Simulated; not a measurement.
Ac81+, configuration [He] 2s2 2p4.

Method: Dirac Kohn-Sham, PBE, spin-unpolarised, spherical densities, finite nucleus; open shells fill j = l - 1/2 first; Fermi nuclear charge, rms radius 5.6697 fm; computed with a radial shooting solver on a logarithmic mesh with Libxc functionals.

Energy parts (hartree):
| part | energy |
|---|---|
| total | -15075.6082 |
| kinetic | 19514.3521 |
| electron-nucleus | -35168.2146 |
| Hartree | 726.3196 |
| exchange-correlation | -148.0653 |

Orbitals (lengths in bohr, moments of r in powers of bohr; <r^-3> diverges for s and p1/2; r(90%) holds 90 % of the orbital's charge):
orbital  occ.  eigenvalue (hartree)      <r>  <r^-3>  r(90%)       <r^4>  small-component weight
1s1/2       2             -4262.232  0.01431       -  0.0264   2.316e-07                1.18e-01
2s1/2       2             -1031.949  0.05817       -  0.0915  0.00002903                2.88e-02
2p1/2       2             -1013.844  0.04711       -  0.0792  0.00001639                2.87e-02
2p3/2       2             -887.7069  0.05640   33280  0.0912  0.00002862                2.49e-02

The highest occupied level is 2p3/2 at -24156 eV. Summed over all electrons, <r^2> = 0.02200 bohr^2, which gives a Langevin (diamagnetic) susceptibility term of -0.0174 x 10^-6 cm^3/mol. The electron density at the nucleus is 4.659e+06 e/bohr^3. For comparison, the ionisation energy in NIST's Atomic Spectra Database is 24340 eV (theoretical). In exact Kohn-Sham theory the highest level is minus the ionisation energy, but local and semilocal functionals leave it too shallow, through self-interaction and a potential that decays too fast; potentials with the right tail come closer.

Beside tabulated values, note that spin-unpolarised runs miss the spin-polarisation part of the exchange energy of open shells.

The calculation behind this took 0.04 s on one thread (processor not recorded).
